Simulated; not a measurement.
Values are calculated unless marked as measured or tabulated.
Problem. Species: Rf+. Configuration: [Rn] 5f14 6d1 7s2. Level of theory: scalar-relativistic Kohn-Sham, PBEsol, spin-polarised, spherical densities, finite nucleus; open shells are filled with parallel spins first (spin-orbit coupling, left out, can overturn this in heavy ions); Fermi nuclear charge, rms radius 5.95 fm (estimated from 0.836 A^(1/3) + 0.57 fm); hard spherical wall at 5 bohr (a radial shooting solver on a logarithmic mesh with Libxc functionals). Some entries of the table are withheld. Estimate them.

orbital,occ.,eigenvalue (eV),<r^2> (bohr^2),<r> (bohr)
1s down,1,-157602.8,0.0001812,0.01124
1s up,1,-157602.8,0.0001812,0.01124
2s up,1,-30976.16,0.002661,0.04713
2s down,1,-30976.15,0.002661,0.04713
2p up,3,-24415.25,0.002577,0.04577
2p down,3,-24415.24,0.002577,0.04577
3s up,1,-8121.859,0.01714,0.1222
3s down,1,-8121.856,0.01714,0.1222
3p up,3,-6348.826,0.01950,0.1295
3p down,3,-6348.823,0.01950,0.1295
3d up,5,-5095.507,0.01646,0.1187
3d down,5,-5095.498,0.01646,0.1187
4s up,1,-2217.425,0.07721,0.2616
4s down,1,-2217.413,0.07721,0.2616
4p up,3,-1641.472,0.09391,0.2876
4p down,3,-1641.461,0.09391,0.2876
4d up,5,-1163.886,0.1013,0.2970
4d down,5,-1163.873,0.1013,0.2970
4f up,7,-693.4500,0.09407,0.2851
4f down,7,-693.4386,0.09407,0.2851
5s up,1,-530.0180,0.3083,0.5252
5s down,1,-529.9916,0.3083,0.5252
5p up,3,-342.7297,0.4037,0.5997
5p down,3,-342.7092,0.4037,0.5997
5d up,5,-175.7958,0.5376,0.6882
5d down,5,-175.7758,0.5374,0.6881
6s up,1,-83.7558,1.457,1.142
6s down,1,-83.5627,1.452,1.140
6p up,3,-40.0955,2.402,1.460
6p down,3,-39.6786,2.386,1.455
5f up,7,-23.9572,1.073,0.9431
5f down,7,-23.8460,1.064,0.9399
7s up,1,-10.4556,7.845,2.687
7s down,1,-9.8099,7.888,2.695
6d up,1,-7.7715,5.599,2.233
6d down,0,-7.1160,5.607,2.233
7p up,0,(1),9.806,3.009
7p down,0,(2),9.858,3.019
6f up,0,10.1317,10.22,3.096
6f down,0,10.6802,10.29,3.107
7d up,0,13.4752,10.19,2.984
7d down,0,13.8878,10.20,2.986

Solution. 
(1) 7p up eigenvalue (eV): -1.0936
(2) 7p down eigenvalue (eV): -0.5748

The run behind this took 0.29 s of wall time on one thread (processor not recorded).
